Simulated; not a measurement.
```yaml
crystal:
  periodic: [false, false, false]
  atoms:
    - {symbol: C, position_ang: [1.877372, -0.010786, 0.029738]}
    - {symbol: C, position_ang: [-1.875739, 0.014056, -0.031859]}
    - {symbol: C, position_ang: [0.009674, 1.876974, -0.022409]}
    - {symbol: C, position_ang: [-0.005304, -1.876500, 0.024419]}
    - {symbol: Cl, position_ang: [1.419574, -1.567615, 3.389429]}
    - {symbol: Cl, position_ang: [0.630057, 1.998528, 3.469081]}
    - {symbol: Cl, position_ang: [-2.060795, -0.461056, 3.459771]}
    - {symbol: Cl, position_ang: [-1.508242, 1.483398, -3.392032]}
    - {symbol: Cl, position_ang: [2.028188, 0.568167, -3.464456]}
    - {symbol: Cl, position_ang: [-0.524733, -2.033774, -3.462506]}
    - {symbol: O, position_ang: [2.979570, -0.016304, 0.050000]}
    - {symbol: O, position_ang: [-2.977760, 0.023928, -0.053437]}
    - {symbol: O, position_ang: [0.016276, 2.979248, -0.037528]}
    - {symbol: O, position_ang: [-0.006277, -2.978613, 0.041964]}
    - {symbol: Ru, position_ang: [0.000999, 0.000481, -0.000049]}
    - {symbol: Sn, position_ang: [-0.014563, 0.005599, 2.566249]}
    - {symbol: Sn, position_ang: [0.011674, -0.005723, -2.566386]}
basis:
  gaussian: {orbitals: def2-SVPD, fitting: {mean_field: def2-universal-jkfit}}
hamiltonian: {xc: {name: wPBEh}}
scf: {omitted_lower_state_checks: [starts]}
output: {forces: true}
```

```sh
$ dft run in.yaml --threads 2 --pin off --events-out ev --progress --plain --max-ram 22528MiB --backend cuda --devices 0, --max-vram 18GiB
```

Shortened log:

```
Functional definition: wPBEh
2067 factors; integrals over basis functions are off by at most 1.5e-1 eV
2067 factors; integrals over basis functions are off by at most 1.9e-7 eV
mean field evaluation 1: about -101653.7538 eV, gradient 7.1e1 eV
mean field evaluation 2: about -101632.6686 eV, gradient 1.3e2 eV
mean field evaluation 4: about -101662.6853 eV, gradient 1.7e1 eV
mean field evaluation 8: about -101663.2654 eV, gradient 1.7e-1 eV
mean field evaluation 16: about -101663.2654 eV, gradient 9.5e-5 eV
mean field -101663.26542485 eV, -3736.0560945270 hartree, gradient 1.9e-5 eV, S^2 0.000000; 0 other end points of the search recorded, 0 dependent functions left out
reference -101663.26551097 eV, -3736.0560976918 hartree; 109, 109 occupied and 323, 323 virtual orbitals, 2067 factors
Total energy: -101663.26551097 eV, -3736.0560976918 hartree
Atom 0 at     1.877372    -0.010786     0.029738 Å, force    -2.043998     0.020867    -0.002832 eV/Å
Atom 1 at    -1.875739     0.014056    -0.031859 Å, force     2.051439    -0.034140     0.012148 eV/Å
Atom 2 at     0.009674     1.876974    -0.022409 Å, force     0.001832    -2.044139    -0.003172 eV/Å
Atom 3 at    -0.005304    -1.876500     0.024419 Å, force    -0.010297     2.053657    -0.004299 eV/Å
Atom 4 at     1.419574    -1.567615     3.389429 Å, force     0.872755    -0.951157     0.617445 eV/Å
Atom 5 at     0.630057     1.998528     3.469081 Å, force     0.397135     1.186866     0.643088 eV/Å
Atom 6 at    -2.060795    -0.461056     3.459771 Å, force    -1.216332    -0.288234     0.640559 eV/Å
Atom 7 at    -1.508242     1.483398    -3.392032 Å, force    -0.918624     0.904370    -0.615464 eV/Å
Atom 8 at     2.028188     0.568167    -3.464456 Å, force     1.201797     0.355894    -0.641252 eV/Å
Atom 9 at    -0.524733    -2.033774    -3.462506 Å, force    -0.331642    -1.205165    -0.643875 eV/Å
Atom 10 at     2.979570    -0.016304     0.050000 Å, force     4.428244    -0.027971     0.078777 eV/Å
Atom 11 at    -2.977760     0.023928    -0.053437 Å, force    -4.431695     0.039182    -0.085195 eV/Å
Atom 12 at     0.016276     2.979248    -0.037528 Å, force     0.019281     4.428629    -0.059800 eV/Å
Atom 13 at    -0.006277    -2.978613     0.041964 Å, force    -0.006689    -4.432310     0.067299 eV/Å
Atom 14 at     0.000999     0.000481    -0.000049 Å, force    -0.015601    -0.002881    -0.003560 eV/Å
Atom 15 at    -0.014563     0.005599     2.566249 Å, force    -0.029024     0.028722    -0.683844 eV/Å
Atom 16 at     0.011674    -0.005723    -2.566386 Å, force     0.031419    -0.032190     0.683978 eV/Å
Dipole moment:     0.000676     0.001972    -0.000037 e Å
Checks for a lower state left out: starts
```

Run time 6 s (2 threads of AMD EPYC 7R13 on a shared host and a share (18 GiB) of an NVIDIA H100 80GB HBM3), peak host memory 1.3 GiB.

In the def2 sets Ru, Sn take a core potential; there is no spin–orbit coupling.
